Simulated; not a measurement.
`BBC` + `CO[SiH](N)F` → `CBO[SiH](N)F` + `BC`  (redistribution)

Computed with an electronic-structure code on PBE0-D4/def2-TZVP structures; ΔE is electronic, products minus reactants. CBS: MP2 limit from def2 TZ/QZ plus the TZ coupled-cluster correction, frozen cores. This one scheme is used for every species. DFT in def2-TZVPP. Each species was taken in one conformer, which may not be the lowest.

| level | ΔE (eV) |
| --- | --- |
| r2SCAN-D4 | -2.57 |
| CCSD(T)/def2-TZVPP | -2.63 |

(1) What does CCSD(T)/CBS give? (An estimate is asked.)

Largest T1 diagnostic among the species: 0.012.

Results:

(1) The calculation gave: -2.63 eV. The listed levels differ from it by 0.06, 0.00 eV.

From PBE to PBE0 (25 % exact exchange), in def2-TZVPP and without D4, ΔE moves by −0.06 eV.

CCSD(T)/CBS has its own doubt, a few kJ/mol and more with outer-core shells, so smaller differences from it don't rank the levels.

Wall times of runs on species here: PBE0-D4/def2-TZVP vibrational analysis (3 runs), 38 to 87 s each. They ran on 2 to 4 threads of Arm Neoverse V1 (where recorded). Some shared hosts; development build.
